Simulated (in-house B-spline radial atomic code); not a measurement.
Response and correlation of Mt XLVIII (Mt47+)

Closed shell [Kr] 4d10 4f14 5s2. Computed with a B-spline radial code for spherical atoms: Dirac-Hartree-Fock, relativistic RPA (time-dependent Dirac-Hartree-Fock) for the response and second-order many-body perturbation theory for correlation, no-pair Dirac-Coulomb Hamiltonian, finite nucleus.

The configuration is carried over from the isoelectronic series.

Command:
```bash
python run_mb.py task.json out
```
Settings (nuclear radius in fm, box in bohr, cutoff in hartree):
```
basis_form          2
Z                   109
core_configuration  [Kr] 4d10 4f14 5s2
rms_radius          6.01962
mass_number         277
speed_of_light      137.036
box_radius          2.033
lmax                7
intervals           55
virtual_cutoff      297025.0
```

Run time, properties included: 15 s on 1 thread of Arm Neoverse V1 (shared host).

| multipole (bohr³, bohr⁵, bohr⁷) | uncoupled | coupled RPA |
| --- | --- | --- |
| dipole | 0.038483 | 0.038306 |
| quadrupole | 0.0032449 | 0.0033492 |
| octupole | 0.00056266 | ? |

(1) What is the coupled octupole polarisability?

(2) Which subshells carry the dipole polarisability?

(3) What does the dipole shielding factor come to?

Dipole polarisability at imaginary frequency:

```json
{"u (Eh)": "0", "α(iu) (bohr³)": "0.03831"}
{"u (Eh)": "6.65", "α(iu) (bohr³)": "0.023"}
{"u (Eh)": "16.6", "α(iu) (bohr³)": "0.01395"}
{"u (Eh)": "33.3", "α(iu) (bohr³)": "0.008592"}
{"u (Eh)": "49.9", "α(iu) (bohr³)": "0.006044"}
{"u (Eh)": "66.5", "α(iu) (bohr³)": "0.004463"}
{"u (Eh)": "99.8", "α(iu) (bohr³)": "0.002676"}
{"u (Eh)": "133", "α(iu) (bohr³)": "0.00177"}
{"u (Eh)": "166", "α(iu) (bohr³)": "0.001257"}
{"u (Eh)": "233", "α(iu) (bohr³)": "0.0007228"}
{"u (Eh)": "333", "α(iu) (bohr³)": "0.0003915"}
{"u (Eh)": "499", "α(iu) (bohr³)": "0.0001897"}
{"u (Eh)": "665", "α(iu) (bohr³)": "0.0001115"}
{"u (Eh)": "998", "α(iu) (bohr³)": "5.168e-05"}
{"u (Eh)": "1660", "α(iu) (bohr³)": "1.928e-05"}
{"u (Eh)": "3330", "α(iu) (bohr³)": "4.885e-06"}
```

(4) What dispersion coefficients follow for two such ions (the dispersion part alone)?

Lowest J = 1 odd-parity excitations:

```csv
energy (eV),oscillator strength,leading channel,weight
100.69,0.222,5s1/2 → p1/2,0.998
340.54,1.98,5s1/2 → p3/2,0.997
883.36,0.106,4f5/2 → d3/2,0.862
894.32,0.65,4f7/2 → d5/2,0.86
917.69,0.208,5s1/2 → p1/2,0.995
922.84,0.045,4f5/2 → d5/2,0.985
1031.2,0.0204,5s1/2 → p3/2,0.999
1069.2,0.471,4d3/2 → p1/2,0.996
```

Second-order correlation energy by the highest angular momentum of the excited pair (hartree): s -0.05382, p -0.3721, d -0.7307, f -1.214, g -1.299, h -0.4557, i -0.2121, k -0.1065.

(5) What is the second-order correlation energy at the partial-wave limit?

Results:

(1) 0.00058616 atomic units, +4 % against the uncoupled value.

(2) 5s1/2 81.5 %, 4f7/2 7.8 %, 4f5/2 5.6 %.

(3) The dipole shielding factor is 0.561, against the exact N/Z = 62/109 = 0.569 of the non-relativistic theorem.

(4) C6 = (3/π)∫α(iu)²du = 0.01303 hartree·bohr⁶ and C8 = 0.008444 hartree·bohr⁸.

(5) The listed waves sum to -4.4444 hartree; extrapolating the increments as (l + 1/2)⁻⁴ gives -4.6622 hartree, -2.05 eV per electron.
